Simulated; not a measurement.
A set of 12 reactions (redistribution), with CCSD(T)/CBS values in kJ/mol:

```
                                                                       reaction     ΔE
      `C=C[S][GeH3]` + `C=C([SiH3])[TeH]` → `C=[C]([GeH3])[TeH]` + `C=CS[SiH3]`    1.1
        `[OH][Ge]([F])([F])[Cl]` + `CCBO` → `[CH3][Ge]([OH])([F])[F]` + `OBCCl`   47.5
              `[SiH3]C[Te][SiH3]` + `B/C=C/O` → `O/C=C/[SiH3]` + `BC[Te][SiH3]`   -6.0
          `CSB[SiH2]O` + `O=CO[SiH2][SiH3]` → `O=CO[SiH2][SiH2]O` + `CSB[SiH3]`  -10.0
            `C[CH2][InH][SH]` + `C[Te]B(O)O` → `[CH3][InH][SH]` + `CC[Te]B(O)O`   -9.4
    `[SiH3]C[Te][SiH3]` + `C[SiH2][Se]C` → `C[SiH2][Te][SiH3]` + `C[Se]C[SiH3]`    5.8
`CC([SiH3])[SeH]` + `O[CH2][GeH2][OH]` → `[OH][GeH2][CH2][SiH3]` + `CC(O)[SeH]`  -41.0
            `N[SiH](S)I` + `C[CH](C)[Zn][F]` → `C[SiH](N)I` + `C[CH](S)[Zn][F]`   58.9
`[OH][AlH][CH2][GaH2]` + `FCOB[SiH3]` → `[OH][AlH][O]CF` + `[SiH3]B[CH2][GaH2]`  -20.8
          `[SiH3][Zn][GaH2]` + `B[SiH2]F` → `[BH2][Zn][SiH3]` + `F[SiH2][GaH2]`   40.1
          `OB(O[SiH3])O[SiH3]` + `CBC(F)Cl` → `CB(O[SiH3])O[SiH3]` + `OBC(F)Cl`   -2.8
  `C[CH2][InH][SH]` + `[NH2][InH][Br]` → `C[CH2][In]([NH2])[SH]` + `[Br][InH2]`    5.8
```

Isolated molecules relaxed with PBE0-D4/def2-TZVP; ΔE leaves out vibrations. CBS: MP2 limit from def2 TZ/QZ plus the TZ coupled-cluster correction, frozen cores. This one scheme is used for every species. Double bonds are as drawn, so ΔE can hold a change between cis and trans. DFT in def2-TZVPP. B3LYP here is the variant with VWN-RPA as its local correlation; programs differ in this. Elements past krypton have def2 core potentials. For Br, Ga, Ge, I, In, Se, Te outer-core shells are correlated without core-valence functions, which leaves a few kJ/mol of doubt a bond. Scalar relativity is left out up to krypton. One conformer a species, not always the lowest. Close contacts that the SMILES don't draw, and that count in the energies: Te···B 2.46 Å in `BC[Te][SiH3]`; Ga···O 2.25 Å in `[OH][AlH][CH2][GaH2]`; Cl···B 2.39 Å in `CBC(F)Cl`.

(1) Give the mean, mean absolute and largest difference (level minus CCSD(T)/CBS, kJ/mol) for: PBE0-D4, B3LYP-D4, ωB97X-V, ωB97M-V, B2PLYP, PBE, B3LYP, HF/def2-TZVPP, MP2/def2-TZVPP, SCS-MP2/def2-TZVPP, CCSD/def2-TZVPP, MP2/def2-QZVPP, SCS-MP2/def2-QZVPP, MP2/CBS(def2). (Best estimate.)

The largest T1 diagnostic in the set is 0.016, for `O=CO[SiH2][SiH3]` (customary mark 0.02).

CCSD(T)/CBS is a level of theory with its own doubt, and the functionals carry their triple-zeta basis error, so these figures describe this set and don't rank the functionals.

Answers

(1) The calculation gave: 
```
             level  mean  mean absolute  largest
           PBE0-D4   0.5            1.7     -4.6
          B3LYP-D4   1.1            2.9     10.4
           ωB97X-V   0.8            2.4      8.4
           ωB97M-V   0.7            2.1      5.7
            B2PLYP   0.7            2.1      5.8
               PBE  -0.5            1.6     -5.1
             B3LYP   0.9            2.8      8.6
     HF/def2-TZVPP   4.8            7.2     26.2
    MP2/def2-TZVPP  -0.3            2.7      7.5
SCS-MP2/def2-TZVPP   0.6            2.3      8.7
   CCSD/def2-TZVPP   0.9            2.1      7.9
    MP2/def2-QZVPP  -0.6            2.2     -4.8
SCS-MP2/def2-QZVPP   0.3            1.9      5.9
     MP2/CBS(def2)  -0.6            1.8     -5.6
```

Wall-clock times of runs on species here (4 to 15 atoms): PBE0-D4/def2-TZVPP single point (46 runs), 1.1 to 12 s each on 2 to 8 threads, plus one NVIDIA H100 GPU for 4 of the runs; wB97X-V/def2-TZVPP single point (46 runs), 2.7 to 18 s each on 2 to 8 threads, plus one NVIDIA H100 GPU for 4 of the runs; wB97M-V/def2-TZVPP single point (46 runs), 2.9 to 28 s each on 2 to 8 threads, plus one NVIDIA H100 GPU for 4 of the runs; CCSD(T)/def2-QZVPP single point (2 runs), 7.5 to 22 s each on 2 to 4 threads, plus one NVIDIA H100 GPU for one of the runs; PBE0-D4/def2-TZVP relaxation (46 runs), 6.5 s to 3.5 min each on 2 to 8 threads, plus one NVIDIA H100 GPU for 5 of the runs; PBE0-D4/def2-TZVP vibrational analysis (36 runs), 12 s to 4 min each on 2 to 8 threads. They ran on various AMD EPYC, Arm Neoverse and Intel Xeon processors (where recorded). Some hosts and some GPUs were shared, so the times are rough. The program was a development build.
